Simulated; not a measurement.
C7H14O, SMILES `C[C@H]1CC[C@@H](O)CC1`, one more setting.

```yaml
crystal:
  periodic: [false, false, false]
  atoms:
    - {symbol: C, position_ang: [2.229909, 0.105894, 1.112062]}
    - {symbol: C, position_ang: [0.879170, -0.357653, 0.597243]}
    - {symbol: C, position_ang: [-0.258749, 0.483704, 1.165693]}
    - {symbol: C, position_ang: [-1.618169, 0.038770, 0.643598]}
    - {symbol: C, position_ang: [-1.671250, 0.035889, -0.879329]}
    - {symbol: O, position_ang: [-1.675758, 1.354001, -1.405800]}
    - {symbol: C, position_ang: [-0.531737, -0.795866, -1.455381]}
    - {symbol: C, position_ang: [0.824323, -0.348327, -0.926822]}
    - {symbol: H, position_ang: [3.039961, -0.516757, 0.723268]}
    - {symbol: H, position_ang: [2.428080, 1.137720, 0.804347]}
    - {symbol: H, position_ang: [2.273632, 0.071957, 2.203839]}
    - {symbol: H, position_ang: [0.719504, -1.394679, 0.926953]}
    - {symbol: H, position_ang: [-0.082619, 1.538676, 0.910624]}
    - {symbol: H, position_ang: [-0.245555, 0.442725, 2.259328]}
    - {symbol: H, position_ang: [-2.412372, 0.685022, 1.026649]}
    - {symbol: H, position_ang: [-1.827308, -0.976221, 1.001429]}
    - {symbol: H, position_ang: [-2.625554, -0.387422, -1.204948]}
    - {symbol: H, position_ang: [-0.855315, 1.784563, -1.151847]}
    - {symbol: H, position_ang: [-0.695505, -1.845707, -1.185182]}
    - {symbol: H, position_ang: [-0.562922, -0.735800, -2.546502]}
    - {symbol: H, position_ang: [1.614663, -0.986273, -1.334592]}
    - {symbol: H, position_ang: [1.053569, 0.665807, -1.284621]}
basis:
  gaussian: {orbitals: def2-TZVP}
hamiltonian: {xc: {name: PBE0-DH}}
output: {forces: true}
```

```sh
$ dft run in.yaml --threads 2 --pin off --events-out ev --progress --plain --max-ram 22528MiB --backend cuda --devices 0, --max-vram 18GiB
```

Shortened log:

```
Functional definition: PBE0-DH
2306 factors; integrals over basis functions are off by at most 1.2e-3 eV
mean field evaluation 1: about -9511.2238 eV, gradient 6.8e1 eV
mean field evaluation 2: about -9511.4000 eV, gradient 6.8e1 eV
mean field evaluation 4: about -9521.7826 eV, gradient 6.4e0 eV
mean field evaluation 8: about -9521.8741 eV, gradient 4.5e-1 eV
mean field evaluation 16: about -9521.8745 eV, gradient 1.4e-4 eV
mean field -9521.87453650 eV, -349.9224350578 hartree, gradient 7.3e-6 eV, S^2 0.000000; 0 other end points of the search recorded, 0 dependent functions left out
8 core orbitals not correlated: weight in the atoms' cores, before any rotation towards them, 1.000 or more for the frozen orbitals, at most 0.000 for the correlated occupied ones
reference -9521.87456117 eV, -349.9224359648 hartree; 24, 24 occupied and 300, 300 virtual orbitals, 2306 factors
second order -46.92094206 eV of doubles, -0.00000000 eV of singles
Total energy: -9527.73967893 eV, -350.1379750669 hartree
Atom 0 at     2.229909     0.105894     1.112062 Å, force     0.015759     0.018935     0.000605 eV/Å
Atom 1 at     0.879170    -0.357653     0.597243 Å, force    -0.032098    -0.038614    -0.001157 eV/Å
Atom 2 at    -0.258749     0.483704     1.165693 Å, force     0.024215     0.029245    -0.003733 eV/Å
Atom 3 at    -1.618169     0.038770     0.643598 Å, force    -0.005606    -0.006387    -0.020617 eV/Å
Atom 4 at    -1.671250     0.035889    -0.879329 Å, force    -0.011828     0.056680    -0.028654 eV/Å
Atom 5 at    -1.675758     1.354001    -1.405800 Å, force     0.196519    -0.096450     0.140250 eV/Å
Atom 6 at    -0.531737    -0.795866    -1.455381 Å, force    -0.020290     0.004936     0.007780 eV/Å
Atom 7 at     0.824323    -0.348327    -0.926822 Å, force     0.020813     0.031870     0.002773 eV/Å
Atom 8 at     3.039961    -0.516757     0.723268 Å, force    -0.087372     0.060723     0.038620 eV/Å
Atom 9 at     2.428080     1.137720     0.804347 Å, force    -0.024625    -0.107078     0.029848 eV/Å
Atom 10 at     2.273632     0.071957     2.203839 Å, force    -0.008995     0.000513    -0.112852 eV/Å
Atom 11 at     0.719504    -1.394679     0.926953 Å, force     0.016807     0.105854    -0.033413 eV/Å
Atom 12 at    -0.082619     1.538676     0.910624 Å, force    -0.018042    -0.108348     0.019361 eV/Å
Atom 13 at    -0.245555     0.442725     2.259328 Å, force    -0.002252    -0.003105    -0.108602 eV/Å
Atom 14 at    -2.412372     0.685022     1.026649 Å, force     0.082837    -0.060254    -0.041953 eV/Å
Atom 15 at    -1.827308    -0.976221     1.001429 Å, force     0.026710     0.100150    -0.042447 eV/Å
Atom 16 at    -2.625554    -0.387422    -1.204948 Å, force     0.108559     0.050875     0.035928 eV/Å
Atom 17 at    -0.855315     1.784563    -1.151847 Å, force    -0.190125    -0.106467    -0.056271 eV/Å
Atom 18 at    -0.695505    -1.845707    -1.185182 Å, force     0.014748     0.109365    -0.019358 eV/Å
Atom 19 at    -0.562922    -0.735800    -2.546502 Å, force     0.003889     0.000440     0.110611 eV/Å
Atom 20 at     1.614663    -0.986273    -1.334592 Å, force    -0.081154     0.057460     0.043772 eV/Å
Atom 21 at     1.053569     0.665807    -1.284621 Å, force    -0.028468    -0.100343     0.039507 eV/Å
Dipole moment:     0.259527    -0.194549     0.211845 e Å
```

It took 9.5 s on 2 threads of an AMD EPYC 7R13 on a shared host and a share of an NVIDIA H100 80 GB, with 2.1 GiB of host memory at the peak.
